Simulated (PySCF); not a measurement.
HB (SMILES [BH]), singlet, at a GFN2-xTB geometry, with bond 2-1 at 2.0 times its length. The run is spin-restricted (closed shell). At such a stretch a broken-symmetry unrestricted solution may lie lower; none was tried.

Input for PySCF:
```python
from pyscf import gto, scf, dft

mol = gto.M(
    atom='''
B    -0.00000000   -0.00000000   -0.19417233
H     0.00000000    0.00000000    2.13589559
''',
    basis='def2-svp',
    verbose=4,
)

mf = dft.RKS(mol)
mf.xc = 'pbe0'
mf.kernel()
```

**Question.** What is the computed HOMO energy (PBE0/def2-SVP)?

**Answer.** -6.49 eV

**Question.** Give the dipole moment at the level PBE0/def2-SVP.

**Answer.** 1.68 D

**Question.** Estimate the HOMO-LUMO gap that PBE0/def2-SVP returns for this input.

**Answer.** 3.30 eV

**Question.** What is the computed number of basis functions (PBE0/def2-SVP)?

**Answer.** 19

**Question.** What total energy does PBE0/def2-SVP give?

**Answer.** -25.115282 Ha
